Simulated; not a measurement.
`C[NH][Ga]([NH2])[F]` + HCl → `C[NH][Ga]([F])[Cl]` + NH₃  (ligand exchange at a Ga–N bond)

Gas-phase electronic energies from the program, PBE0-D4/def2-TZVP geometries. CCSD(T)/CBS adds triple-zeta CCSD(T) − MP2 to the extrapolated MP2 energy (def2 sets, frozen cores). This one scheme is used for every species. Functionals use def2-TZVPP. For Ga outer-core shells are correlated without core-valence functions, which leaves a few kJ/mol of doubt a bond. Scalar relativity is left out up to krypton. One conformer a species, not always the lowest.

| species | r2SCAN energy (Eh) |
| --- | --- |
| `C[NH][Ga]([NH2])[F]` | -2175.97024 |
| HCl | -460.78587 |
| `C[NH][Ga]([F])[Cl]` | -2580.24090 |
| NH₃ | -56.54856 |

**Question.** Work out ΔE.

**Answer.** ΔE = (-2580.24090) + (-56.54856) − (-2175.97024) − (-460.78587) = -0.03335 Eh = -87.6 kJ/mol. CCSD(T)/CBS gives -78.9 kJ/mol.

Largest T1 diagnostic among the species: 0.013.

Leaving LDA and LC-ωPBE aside and taking each functional with its dispersion term where it has one, the values, not all of them listed here, spread over 12.1 kJ/mol, from B97M-V to CAM-B3LYP-D4. LDA lies +9.0 kJ/mol from PBE without D4. In def2-TZVPP, CCSD(T) changes the Hartree–Fock value by +13.7 kJ/mol (the triples alone add +0.1 kJ/mol) and MP2 changes it by +12.9 kJ/mol.

Wall-clock times of runs on species here (2 to 11 atoms): PBE0-D4/def2-TZVPP single point (4 runs), 0.2 to 3.7 s each; PBE0-D4/def2-TZVP vibrational analysis (4 runs), 1.5 s to 3.4 min each. They ran on 2 to 4 threads of various AMD EPYC, Arm Neoverse and Intel Xeon processors (where recorded). Some hosts were shared, and the program was a development build.
